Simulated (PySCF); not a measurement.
Geometry (Å), atoms numbered from 1 in this order:
```xyz
17

N     3.842   -0.723   -0.694
C     2.899   -0.069   -0.730
C     1.746    0.732   -0.787
C     0.574    0.335   -0.285
C     0.320   -0.967    0.414
C    -1.204   -1.109    0.421
C    -1.709    0.331    0.476
F    -1.704    0.775    1.786
C    -0.694    1.137   -0.337
H     1.866    1.695   -1.266
H     0.692   -0.894    1.440
H     0.828   -1.804   -0.063
H    -1.553   -1.574   -0.501
H    -1.569   -1.687    1.269
H    -2.741    0.451    0.131
H    -0.563    2.136    0.084
H    -1.037    1.247   -1.367
```

Geometry: GFN2-xTB; GIAO absolute shieldings from PySCF 2.14.0 with density-fitted response routines, gas phase, non-relativistic, averaged over equivalent atoms.

At PBE0/ANO-RCC-VDZP (166 basis functions, 36 s wall time on 1 thread of an Arm Neoverse V2, shared host):
```csv
atoms,σ (ppm)
N1,-33.4
C4,13.3
C2,76.4
C7,91.9
C3,96.5
C9,147.4
C6,154.6
C5,156.6
F8,384.9
H10,26.20
H15,26.47
H12,28.72
H11,28.75
H16,28.87
H17,28.99
H14,29.43
H13,29.99
```

Q: Estimate the result of repeating the calculation with PBE0/pcSseg-1.

A: 
```
atoms  σ at PBE0/pcSseg-1  change
   N1               -56.3   -22.9
   C4                 6.1    -7.2
   C2                65.4   -11.0
   C7                88.1    -3.8
   C3                87.9    -8.6
   C9               141.5    -5.9
   C6               149.6    -5.0
   C5               151.3    -5.3
   F8               371.5   -13.4
  H10               26.29   +0.09
  H15               26.30   -0.17
  H12               28.66   -0.06
  H11               28.65   -0.10
  H16               28.65   -0.22
  H17               28.94   -0.05
  H14               29.32   -0.11
  H13               29.96   -0.03
```

The largest change is at N1 (nitrile nitrogen). Cost: 193 basis functions, 23 s wall time on 1 thread of an Arm Neoverse V2, shared host. The order of the carbon signals changes between the two levels.
